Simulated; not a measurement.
Reactions of H₇SbSi₂, SMILES `[SiH3][SbH][SiH3]`.

Calculated with an electronic-structure code (gas phase, PBE0-D4/def2-TZVP geometries, no zero-point term in ΔE). CBS: MP2 limit from def2 TZ/QZ plus the TZ coupled-cluster correction, frozen cores. This one scheme is used for every species. Double bonds are as drawn, so ΔE can hold a change between cis and trans. Functionals use def2-TZVPP. Elements past krypton have def2 core potentials. For Sb, Se outer-core shells are correlated without core-valence functions, which leaves a few kJ/mol of doubt a bond. Scalar relativity is left out up to krypton. One conformer a species, not always the lowest.

```json
{"reaction": "`[SiH3][SbH][SiH3]` + `O[SiH2]S` → `[SiH3]O[SiH2]S` + `[SiH3][SbH2]`", "PBE-D4 (kJ/mol)": "-41", "ωB97M-V (kJ/mol)": "-63"}
{"reaction": "`[SiH3][SbH][SiH3]` + `N=C(N)[SeH]` → `N=C(N)[Se][SiH3]` + `[SiH3][SbH2]`", "PBE-D4 (kJ/mol)": "-17", "ωB97M-V (kJ/mol)": "-23"}
{"reaction": "`[SiH3][SbH][SiH3]` + `F/C=[C](\\F)[AlH2]` → `F/[C]([AlH2])=C\\[SiH3]` + `[F][SbH][SiH3]`", "PBE-D4 (kJ/mol)": "-54", "ωB97M-V (kJ/mol)": "-67"}
{"reaction": "`[SiH3][SbH][SiH3]` + HCl → `[SiH3][SbH][Cl]` + SiH₄", "PBE-D4 (kJ/mol)": "-15", "ωB97M-V (kJ/mol)": "-22"}
{"reaction": "`[SiH3][SbH][SiH3]` + H₂O → `[OH][SbH][SiH3]` + SiH₄", "PBE-D4 (kJ/mol)": "57", "ωB97M-V (kJ/mol)": "51"}
{"reaction": "`[SiH3][SbH][SiH3]` + `C[Si](O)(F)F` → `[CH3][SbH][SiH3]` + `O[Si](F)(F)[SiH3]`", "PBE-D4 (kJ/mol)": "86", "ωB97M-V (kJ/mol)": "97"}
{"reaction": "`[SiH3][SbH][SiH3]` + `[SiH3]S` → `[SiH3][S][SbH][SiH3]` + SiH₄", "PBE-D4 (kJ/mol)": "-9", "ωB97M-V (kJ/mol)": "-11"}
```

**Question.** Give the CCSD(T)/CBS values in the same order. (Estimate.)

**Answer.** Computed: -60, -20, -69, -17, 57, 92, -14 kJ/mol.

Largest T1 diagnostic: 0.014, for `[F][SbH][SiH3]`.

Wall times of runs on species here (2 to 11 atoms): PBE-D4/def2-TZVPP single point (19 runs), 0.25 to 11 s each on 2 to 4 threads; PBE0-D4/def2-TZVP vibrational analysis (17 runs), 0.8 s to 5.6 min each on 2 to 4 threads, plus one NVIDIA H100 GPU for one of the runs. They ran on various AMD EPYC, Arm Neoverse and Intel Xeon processors (where recorded). Some hosts and some GPUs were shared with other jobs. The program was a development build.
